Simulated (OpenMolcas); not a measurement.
An OpenMolcas run meant for Ra II (ANO-RCC-VDZP, DKH2; inactive shells 1s 2s 2p 3s 3p 3d 4s 4p 4d 4f 5s 5p 5d 6s 6p; intended active space 1 electron in 8 orbitals (7s 7p 8s 8p)). One step of its input:

```
&CASPT2
Multistate=1 1
Frozen=20 19
IPEA=0.25
Imaginary=3.0
MaxIter=60
WThr=0.0 0.3 0.05
PrWF=0.5
NoMix
```

The run finished. Its levels beside those of a sound run (SS-CASPT2, IPEA 0.25 Eh, imaginary shift 0.1 Eh (closed shells correlated: 6s 6p)), in cm-1 above each run's lowest level:

| Level | This run | Usual run |
| --- | --- | --- |
| 7s 2S 1/2 | 0.0 | 0.0 |
| 7p 2P* 1/2 | 20716 | 22011 |
| 7p 2P* 3/2 | 23692 | 24986 |

Q: Which setting is unsound, and how much does it matter here?

A: The level shift is far above the usual 0.1 to 0.3 hartree and damps the second-order energy. Against the sound run the excited levels shown move by 1300 cm-1 on average and by 1300 cm-1 at most.

With one active electron outside closed inactive shells, the extra shells (8p 8s) add no correlation to the reference. ANO sets are built for ground and valence states and can reach diffuse excited orbitals poorly. With one active electron, CASPT2 adds the correlation within the correlated inactive shells and between them and that electron, and leaves the splitting within a term as the reference gives it. Only configurations of the active space appear.

* marks odd parity.

Run times: of two timed runs behind this, the shorter took 0.98 s of wall time and the longer 1 s, on one thread (processor not recorded). Launch command: `OMP_NUM_THREADS=1 MOLCAS_MEM=2252 MOLCAS_PROJECT=a pymolcas a.inp > a.log`.
